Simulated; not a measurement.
`BC[CH2][ZnH]` + `OC[AsH2]` → `B[AsH]CO` + `C[CH2][ZnH]`  (ligand exchange at a B–C bond)

Isolated molecules relaxed with PBE0-D4/def2-TZVP; ΔE leaves out vibrations. CBS: MP2 limit from def2 TZ/QZ plus the TZ coupled-cluster correction, frozen cores. Functionals use def2-TZVPP. For As outer-core shells are correlated without core-valence functions, which leaves a few kJ/mol of doubt a bond. Scalar relativity is left out up to krypton. Each species was taken in one conformer, which may not be the lowest.

| level | ΔE (kcal/mol) | difference from CCSD(T)/CBS |
| --- | --- | --- |
| r2SCAN-D4 | -5.7 | 0.8 |
| PBE0-D4 | -5.8 | 0.7 |
| ωB97X-V | -5.4 | 1.1 |
| PBE | -5.9 | 0.6 |
| r2SCAN | -5.7 | 0.8 |
| PBE0 | -5.9 | 0.6 |
| HF/def2-TZVPP | -5.6 | 0.9 |
| CCSD/def2-TZVPP | -6.3 | 0.2 |
| CCSD(T)/def2-TZVPP | -6.4 | 0.1 |
| MP2/def2-QZVPP | -7.1 | -0.6 |
| CCSD(T)/CBS | -6.5 | 0 |

Largest T1 diagnostic among the species: 0.014.

In def2-TZVPP, CCSD(T) changes the Hartree–Fock value by −0.8 kcal/mol (the triples alone add −0.2 kcal/mol) and MP2 by −1.5 kcal/mol.

Wall times of runs on species here (8 to 11 atoms): PBE0-D4/def2-TZVPP single point (4 runs), 2 to 2.8 s each; CCSD(T)/def2-TZVPP single point (2 runs), 73 s to 2.1 min each. They ran on 2 to 4 threads of various AMD EPYC and Arm Neoverse processors (where recorded). Some hosts were shared, and the program was a development build.
